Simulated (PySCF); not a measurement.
What settings do to a single point of [Er(MeCOO)]2+

The sound run of [Er(MeCOO)]2+ (singlet in the valence; each metal's 4f electrons, 11 of them, lie in its core potential, out of spins and levels) uses PySCF 2.14.0, RKS TPSS, Er lcecp-1-SVP with ECP57, O def2-SVP, C def2-SVP, H def2-SVP; non-relativistic Hamiltonian with scalar-relativistic core potentials where named; density fitting; no spin-orbit coupling, grid (50, 194), threshold 1e-8 Eh and 55 cycles, at the relaxed geometry:

```xyz
8

Er    0.0198    0.0000   -0.4566
O     1.0900    0.0000    1.3294
O    -1.1033    0.0000    1.3040
C    -0.0181    0.0000    2.0537
C    -0.0285    0.0000    3.5164
H    -1.0541    0.0000    3.9113
H     0.5471   -0.8803    3.8744
H     0.5471    0.8803    3.8744
```

There Er1 has a Mulliken charge of 1.79 e and the dipole about the centre of mass is 1.02 D. Each run below changes one thing and starts from free metal ions and neutral atoms unless it says otherwise; with 55 cycles, smearing, a level shift and second-order steps follow where DIIS fails, and their cycles count. Energy shifts count from the sound run. On f atoms grids over 110 angular points are at least (60, 302).

| change | outcome | cycles | energy shift (eV) | largest force component (eV/Å) | charge on Er1 (e) | dipole about the centre of mass (D) |
| --- | --- | --- | --- | --- | --- | --- |
| threshold 1e-06 | converged | 11 | 0.0000 | 0.01 | 1.79 | 1.02 |
| all coordinates × 1.05 | converged | 12 | 0.59 | 3.10 | 1.84 | 1.12 |
| start from a density of up to 30 smeared cycles (not counted) | converged | 9 | 0.0000 | 0.01 | 1.79 | 1.02 |
| C5 put 0.8 Å from Er1, limit 71 cycles | converged | 19 | 149.71 | 607.75 | 2.82 | 9.82 |

Problem. How does the run with this change end: charge changed by +5, spin kept, limit 68 cycles?

Solution. outcome refused.

Unsound on purpose, so not properties of the compound: C5 put 0.8 Å from Er1, limit 71 cycles.

Forces carry noise of the integration grid, about 0.01 to 0.03 eV/Å.

No frequency check is given that shows the relaxed geometry to be a minimum. An lcecp potential fixes the number of 4f electrons, so in runs with it no electron can move into or out of that shell.

Timing: 6 of the runs behind this (PySCF; inputs of 8 atoms) needed 7.6 to 61 s of wall time each (median 9.6 s), on 2 threads of Arm Neoverse V1. The hosts were shared with other jobs, which can slow a run.
